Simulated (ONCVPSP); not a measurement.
## Plane-wave convergence, ONCV potential for Fr

* Element: francium
* Generator: ONCVPSP 4.0.1
* Type: optimised norm-conserving Vanderbilt (ONCV)
* Functional: PBEsol
* Relativity: scalar-relativistic
* Frozen core: [Xe] 4f14 5d10
* Valence charge: 9
* Reference configuration: 6s2 6p6 7s1
* Partial waves: 6s+7s: rc 2.85 bohr, ncon 4, nbas 9, qcut 5.4 1/bohr, 2 projectors; 6p: rc 3.00 bohr, ncon 4, nbas 8, qcut 3.9 1/bohr, 1 projector; d scattering state at 0.1 Ha: rc 3.00 bohr, ncon 4, nbas 8, qcut 3.2 1/bohr, 1 projector
* Local potential: polynomial inside 2.75 bohr (lpopt 2, dvloc0 6 Ha)
* Core correction: Teter function, fcfact 3, rcfact 1.25

Q: For each optimised wave give the share of its norm inside rc, the residual kinetic energy above qcut (Ha) and the cutoffs (Ha) for errors of 10, 1, 0.1 and 0.01 mHa per electron.

A:

```json
{"wave": "6s", "norm inside rc": "0.955", "residual KE": "5.8e-09", "10 mHa": "5.7", "1 mHa": "8.0", "0.1 mHa": "9.7", "0.01 mHa": "11.1"}
{"wave": "7s", "norm inside rc": "0.055", "residual KE": "5.6e-09", "10 mHa": "3.4", "1 mHa": "6.6", "0.1 mHa": "8.8", "0.01 mHa": "10.6"}
{"wave": "6p", "norm inside rc": "0.839", "residual KE": "8.2e-06", "10 mHa": "2.2", "1 mHa": "3.1", "0.1 mHa": "5.9", "0.01 mHa": "7.7"}
{"wave": "d projector 1", "norm inside rc": "0.455", "residual KE": "2.7e-05", "10 mHa": "2.0", "1 mHa": "3.0", "0.1 mHa": "3.9", "0.01 mHa": "13.1"}
```

The occupied waves need 8.0 Ha and 9.7 Ha for 1 and 0.1 mHa.

Time and hardware: the ONCVPSP run behind this needed 6.4 s of wall time on one thread (processor not recorded).
